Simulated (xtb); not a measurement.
The xtb input:
```
$ xtb mol.xyz --gfn 2 --hess --json

# file mol.xyz
8

C     -2.41282299    -0.33439221    -0.19734937
C     -1.09297230    -1.03502268    -0.42130964
I      0.58937418     0.22523880     0.10213485
H     -2.53635536    -0.05580000     0.84720779
H     -3.22617604    -1.00502504    -0.47345954
H     -2.48722794     0.56497300    -0.80528000
H     -1.00085071    -1.92477394     0.19601841
H     -0.95144947    -1.30054098    -1.46567976
```

Task: What does this run give for the harmonic frequencies (imaginary ones negative), partial charges in atom order, total energy?

Result: 
```
Quantity                                                                                                                                              Value
----------------------------------------------  -----------------------------------------------------------------------------------------------------------
harmonic frequencies (imaginary ones negative)  247, 263, 540, 779, 1016, 1028, 1088, 1229, 1247, 1413, 1450, 1487, 1493, 3012, 3013, 3018, 3036, 3040 cm⁻¹
partial charges in atom order                                                      C1 -0.10, C2 0.01, I3 -0.16, H4 0.05, H5 0.04, H6 0.05, H7 0.05, H8 0.05
total energy                                                                                                                                    -10.6388 Eh
```
